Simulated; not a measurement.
Reaction (cleavage of the Si–Si bond): `[SiH3][SiH2][SiH2][SiH3]` + `BN[SiH2]C` → `BN([SiH3])[SiH2]C` + `[SiH3][SiH2][SiH3]`

Calculated with an electronic-structure code (gas phase, PBE0-D4/def2-TZVP geometries, no zero-point term in ΔE). CCSD(T)/CBS adds triple-zeta CCSD(T) − MP2 to the extrapolated MP2 energy (def2 sets, frozen cores). This one scheme is used for every species. One conformer a species, not always the lowest.

```csv
species,HF/def2-SVP energy (Eh)
`[SiH3][SiH2][SiH2][SiH3]`,-1161.17055
`BN[SiH2]C`,-410.47783
`BN([SiH3])[SiH2]C`,-700.49847
`[SiH3][SiH2][SiH3]`,-871.16470
```

Question: Work out ΔE.

Answer: ΔE = (-700.49847) + (-871.16470) − (-1161.17055) − (-410.47783) = -0.01479 Eh = -38.8 kJ/mol. CCSD(T)/CBS gives -33.7 kJ/mol.

Question: What do rigid-rotor, harmonic-oscillator terms from PBE0-D4/def2-TZVP frequencies (298.15 K, 1 bar) make of the CCSD(T)/CBS value? (An estimate is asked.)

Answer: Computed: ΔZPE = -5.6 kJ/mol, ΔH = -40.4 kJ/mol, ΔS = -14 J/(mol·K), ΔG = -36.1 kJ/mol. Modes under 50 cm⁻¹ make the entropy rough.

Largest T1 diagnostic among the species: 0.014.

In def2-TZVPP, CCSD(T) changes the Hartree–Fock value by +11.3 kJ/mol (the triples alone add +1.4 kJ/mol) and MP2 changes it by +4.3 kJ/mol. From BLYP to BHLYP (50 % exact exchange), in def2-TZVPP and without D4, ΔE moves by −13.3 kJ/mol.

Wall-clock times of runs on species here: PBE0-D4/def2-TZVP vibrational analysis (4 runs), 52 s to 3.8 min each. They ran on 2 to 4 threads of various AMD EPYC, Arm Neoverse and Intel Xeon processors (where recorded), plus one NVIDIA H100 GPU for one of the runs. Some shared hosts and GPUs; development build.
